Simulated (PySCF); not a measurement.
# Dipole moment and polarisability of (OMe)3Zr-NH-SiH3

Species: (OMe)3Zr-NH-SiH3, C3H13NO3SiZr (singlet state).
Structure used (PBE0-D3(BJ)/def2-SVP), in Å, numbered top down from 1:
```xyz
22
C3H13NO3SiZr angstrom
Zr     0.2487    0.1918   -0.1633
O      1.4836    1.2514   -1.1977
C      2.5203    1.8256   -1.9080
O     -0.1354   -1.5154   -0.9698
C     -0.4949   -2.7632   -1.4377
O      0.9000   -0.0798    1.6318
C      1.2326   -0.2531    2.9598
N     -1.5151    1.2739   -0.0797
Si    -3.0340    0.6828    0.5105
H      2.2871    2.8746   -2.1646
H      3.4581    1.8258   -1.3231
H      2.7103    1.2841   -2.8525
H     -1.5721   -2.9533   -1.2779
H      0.0669   -3.5630   -0.9216
H     -0.2948   -2.8565   -2.5204
H      0.5548    0.3173    3.6212
H      2.2638    0.0895    3.1622
H      1.1695   -1.3168    3.2537
H     -1.5248    2.2443   -0.3932
H     -2.8016   -0.7298    0.9546
H     -4.1210    0.6698   -0.5236
H     -3.5661    1.4550    1.6823
```

Level: wB97X-D/def2-SVPD (PySCF), static field, nuclei fixed, core orbitals frozen in the response. The polarisability tensor in these axes (au):

```
x   138.16   3.72  -4.03
y     3.72 123.82   0.13
z    -4.03   0.13 127.91
```

Task: Give the principal values, the mean and the anisotropy Δα = √{½[(α1 − α2)² + (α2 − α3)² + (α1 − α3)²]}.

Result: Principal values 122.64, 126.95 and 140.29 au; mean 129.96 au = 19.26 Å³ = 21.43 × 10⁻⁴⁰ C²·m²/J; Δα = 15.94 au (12 % of the mean).

Task: What is the dipole moment, and where does it point?

Result: (1.58, 0.04, -0.40) D, 1.63 D in size, pointing from the negative to the positive side. Measured along this direction, the outermost atoms are H21 and H22 at the negative end and H11 at the positive end.

Task: Find the Langevin capture rate constant for NH4+ (18.034 u) meeting this molecule (228.971 u), k = 2.342 × 10⁻⁹ cm³/s × √(α in Å³ / reduced mass in u).

Result: The reduced mass is 16.72 u, so k = 2.51 × 10⁻⁹ cm³/s. The formula leaves out the permanent dipole, which adds to the capture rate.

Task: Form Σ f/ω² (atomic units) for the 10 lowest TDDFT singlets, given as eV and f, and set it beside the mean polarisability, which is this sum over all singlets: 5.94, 0.0044; 6.25, 0.0118; 6.79, 0.0410; 6.84, 0.0719; 6.92, 0.0096; 7.03, 0.0015; 7.06, 0.0030; 7.11, 0.0224; 7.11, 0.0327; 7.14, 0.0014.

Result: They add up to 3.15 au, 2.4 % of the 129.96 au; the largest single term is 1.14 au, from the state at 6.84 eV. Terms in order: 0.09, 0.22, 0.66, 1.14, 0.15, 0.02, 0.04, 0.33, 0.48, 0.02 au. Higher excitations give the rest. The strengths listed sum to 0.200.

Task: What molar refraction does this α imply?

Result: Lorentz–Lorenz: R = (4π/3)N_A α = 2.5225 cm³/(mol·Å³) × 19.26 Å³ = 48.6 cm³/mol, in the limit of long wavelengths.

Task: How large is μ²/3kT at 298 K beside α?

Result: In Gaussian units μ²/3kT = 21.49 Å³ against 19.26 Å³, a ratio of 1.12; the Debye molar polarisation (4π/3)N_A(α + μ²/3kT) is 102.8 cm³/mol, leaving out the vibrational part.

Task: Refractivity n − 1 of an ideal gas of it at 400 K and 1 atm, from the electronic α?

Result: N = p/kT = 1.8347 × 10¹⁹ cm⁻³, so n − 1 = 2π × N × 19.26 × 10⁻²⁴ cm³ = 2220 × 10⁻⁶ at long wavelengths, for an ideal gas.

Geometry: PBE0-D3(BJ)/def2-SVP; no solvent, vibrations or thermal averaging. Atoms past krypton carry effective core potentials; spin–orbit coupling is left out.

The run behind these numbers computed excited states as well. Time: 7.5 min wall (with the writing of density and orbital grids); peak memory 1.8 GiB. Hardware: one thread, Intel Xeon at 2.50 GHz (x86_64), no GPU (shared host).
